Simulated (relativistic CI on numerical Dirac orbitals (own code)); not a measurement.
# What each ingredient does to the levels of Hs66+

Base calculation: Dirac-Coulomb-Breit CI, orbitals from a KLI potential per configuration, QED by a radiative potential, unscaled Slater integrals.

Configurations in the expansion (outside the closed core [Ar] 3d10): 4s²4p⁶4d⁶, 4s²4p⁶4d⁵4f, 4s²4p⁵4d⁷, 4s²4p⁴4d⁸, 4s4p⁶4d⁷, 4s4p⁶4d⁶4f, 4p⁶4d⁸, 4s²4p⁶4d⁵5s, 4s4p⁵4d⁸, 4s²4p⁶4d⁵5d, 4s²4p⁴4d⁷5s, 4s²4p⁶4d⁴5s², 4s²4p⁶4d⁵6s, 4s4p⁶4d⁶5s, 4s4p⁶4d⁵5s², 4p⁶4d⁷5s. Levels of other configurations are missing.

Variants: (1) only the first 3 configurations. Shifts of the energy above 4s²4p⁶4d⁶ ³F4, in eV, for the lowest level and the first level of each name with at least 55 % of one term (blank where a level changes its place among those of its configuration and J or its character, or is not in the variant):

| Level | Base | Δ(1) |
| --- | --- | --- |
| 4s²4p⁶4d⁶ ³F4 | 0.000 | 0.000 |
| 4s²4p⁶4d⁶ ³P0 | 18.688 | +1.346 |
| 4s²4p⁶4d⁶ ³G5 | 130.591 | -0.660 |
| 4s²4p⁶4d⁶ ³H6 | 131.052 | -0.887 |
| 4s²4p⁶4d⁶ ³P1 | 145.764 | +0.478 |
| 4s²4p⁶4d⁶ ³F3 | 146.784 | +0.342 |
| 4s²4p⁶4d⁶ ⁵D2 | 251.783 | -0.382 |
| 4s²4p⁶4d⁶ ⁵D0 | 253.194 | -0.235 |
| 4s²4p⁶4d⁶ ³H5 | 259.551 | -0.823 |
| 4s²4p⁶4d⁶ ¹I6 | 262.204 | -1.018 |
| 4s²4p⁶4d⁶ ¹S0 | 301.643 | +1.404 |
| 4s²4p⁵4d⁷ ³P°0 | 433.440 | -0.226 |

At this charge energies of transitions that change n are usually good to better than 1 %, and those within a shell (Δn = 0) to a few per cent.

Ionisation energy from the two ground configurations alone: base 4703.91 eV. The NIST ASD value (theoretical) is 4700 eV.

LS names give the leading component of a level, which can be under half, so a name can repeat, a term be missing and a line seem to break the LS rules.

Timing: of two timed runs behind this, the shorter took 0.48 s of wall time and the longer 2.5 s, on one thread (processor not recorded).
